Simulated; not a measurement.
Someone meant to run the program with BLYP/def2-SVP on F3Sb (SMILES [F][Sb]([F])[F]), singlet, at a GFN2-xTB geometry (core potentials on Sb).

The input:
Input:
```yaml
crystal:
  periodic: [false, false, false]
  atoms:
    - {symbol: Sb, position_ang: [0.00179571, -0.00268353, 0.40263206]}
    - {symbol: F, position_ang: [-1.26106459, -0.92708194, -0.76113086]}
    - {symbol: F, position_ang: [-0.18179938, 1.56028347, -0.74936608]}
    - {symbol: F, position_ang: [1.43268829, -0.61799484, -0.77108473]}
basis:
  gaussian:
    orbital: def2-SVP
hamiltonian:
  xc: blyp
```

What the program printed (banner, timings and long lists left out):

```
Error: YAML parse error: error: line 10 column 5: unknown field `orbital`, expected one of orbitals, fitting, final_grid, nuclear_model, ghost_atoms, point_charges, symmetry_tolerance_ang, pivot_positions_ang, initial_orbitals, maximum_overlap, occupation
  --> <input>:10:5
   |
 8 | basis:
 9 |   gaussian:
10 |     orbital: def2-SVP
   |     ^ unknown field `orbital`, expected one of orbitals, fitting, final_grid, nuclear_model, ghost_atoms, point_charges, symmetry_tolerance_ang, pivot_positions_ang, initial_orbitals, maximum_overlap, occupation
11 | hamiltonian:
12 |   xc: blyp
   |
```

Problem. What went wrong, and how is it mended?

Solution. A key is misspelt. The program stops before any SCF cycle: `Error: YAML parse error: error: line 10 column 5: unknown field 'orbital', expected one of orbitals, fitting, final_grid, nuclear_model, ghost_atoms, point_charges, symmetry_tolerance_ang, pivot_positions_ang, initial_orbitals, maximum_overlap, occupation`. Mend: orbitals.
Input:
```diff
   gaussian:
-    orbital: def2-SVP
+    orbitals: def2-SVP
 hamiltonian:
```
The mended run converges to -539.54738 Eh.
